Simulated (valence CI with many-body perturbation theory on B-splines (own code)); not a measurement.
Values are calculated unless marked as measured or tabulated.
## Sg¹⁰⁰⁺: input, log and results

The program does CI of the valence electrons with many-body perturbation theory for a frozen closed Dirac-Fock core.

Command, and the settings that its task file holds:

```sh
python run_cv.py task.json out
```

```
atom Sg  Z=106  mass_number=269  rms_radius_fm=5.9666
core [He]
valence 2s4
avg = 1
basis = S
breit = 1
cap = 10000
capref = 1200
cscale = 1
de = 0.0
dress = 0
eps = 2e-08
extrap = 1
h = 0.27
hh = 1
l2 = 3
lcore = 6
maxit = 60
n2 = 5
natural = 1
nlev = 20
nno = [3, 3, 3, 2, 1]
nroot = 26
nsp = [3, 3, 2, 1, 0]
pt2 = 1
qed = 1
rpa = 1
s1 = 1
s2 = 1
s3 = 1
screen = 1
tol = 2e-05
whole = 1
```

(1) What became of the run, and why?

Answers

(1) It gave no result: a shell was given more electrons than it holds. The program said: "a valence shell holds more than 4l+2 electrons".
